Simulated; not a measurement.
Consider the ligand exchange at the Si–Te bond: `C[SiH2][TeH]` + `OB(O)S` → `C[SiH2]SB(O)O` + H₂Te.

Calculated with an electronic-structure code (gas phase, PBE0-D4/def2-TZVP geometries, no zero-point term in ΔE). CBS: MP2 limit from def2 TZ/QZ plus the TZ coupled-cluster correction, frozen cores. Elements past krypton have def2 core potentials. For Te outer-core shells are correlated without core-valence functions, which leaves a few kJ/mol of doubt a bond. Each species was taken in one conformer, which may not be the lowest.

`C[SiH2][TeH]`:

Z-matrix (Å, degrees):
```
C
Si 1 1.867
H 1 1.091 2 110.6
H 1 1.094 2 110.3 3 120.3
H 1 1.092 2 110.6 3 -119.9
Te 2 2.500 1 112.6 3 58.0
H 2 1.486 1 110.5 3 -178.9
H 2 1.487 1 111.4 3 -57.8
H 6 1.658 2 91.7 1 64.0
```

`OB(O)S`:

Cartesian coordinates in Å:
```
O 0.661 1.003 -0.085
B -0.255 -0.007 -0.152
O -1.368 0.158 -0.910
S -0.126 -1.615 0.710
H 1.424 0.827 0.465
H -1.386 1.017 -1.340
H 1.050 -1.382 1.312
```

`C[SiH2]SB(O)O`:

Z-matrix (Å, degrees):
```
C
Si 1 1.862
H 1 1.092 2 110.6
H 1 1.094 2 110.1 3 -119.8
H 1 1.091 2 110.1 3 120.4
S 2 2.152 1 112.6 3 -57.1
H 2 1.487 1 110.7 3 57.7
H 2 1.484 1 111.5 3 179.1
B 6 1.826 2 100.7 1 -67.5
O 9 1.361 6 120.5 2 2.2
O 9 1.364 6 120.8 2 -177.8
H 10 0.962 9 111.9 6 -178.8
H 11 0.959 9 114.0 6 0.9
```

H₂Te:

Cartesian coordinates in Å:
```
Te -0.618 -0.185 0.435
H 0.219 -0.935 -0.781
H 0.398 1.120 0.346
```

```
             level  ΔE (kcal/mol)
SCS-MP2/def2-TZVPP           -2.0
   CCSD/def2-TZVPP           -2.3
```

Problem. What does CCSD(T)/CBS give? (An estimate is asked.)

Solution. The program gave: -1.4 kcal/mol. The listed levels differ from it by -0.6, -0.9 kcal/mol.

Largest T1 diagnostic among the species: 0.012.

The D4 term adds −1.1 kcal/mol with B3LYP and −0.7 kcal/mol with PBE0; it sums over pairs of atoms, weighted by their polarisabilities, and B3LYP, whose exchange is more repulsive, gets the larger term.

B3LYP here is the variant with VWN-RPA as its local correlation; programs differ in this.

CCSD(T)/CBS has its own doubt, a few kJ/mol and more with outer-core shells, so smaller differences from it don't rank the levels.

Wall-clock times of runs on species here (3 to 13 atoms): PBE0-D4/def2-TZVPP single point (4 runs), 0.25 to 3.9 s each on 2 threads, plus one NVIDIA H100 GPU for one of the runs; PBE0-D4/def2-TZVP relaxation (4 runs), 1.4 to 35 s each on 2 threads, plus one NVIDIA H100 GPU for one of the runs; CCSD(T)/def2-TZVPP single point (4 runs), 0.75 s to 1.9 min each on 2 threads, plus one NVIDIA H100 GPU for one of the runs; PBE0-D4/def2-TZVP vibrational analysis (3 runs), 1.5 s to 2.1 min each on 2 threads. The processor was AMD EPYC 7R13 (where recorded). Some hosts and some GPUs were shared, so the times are rough. The program was a development build.
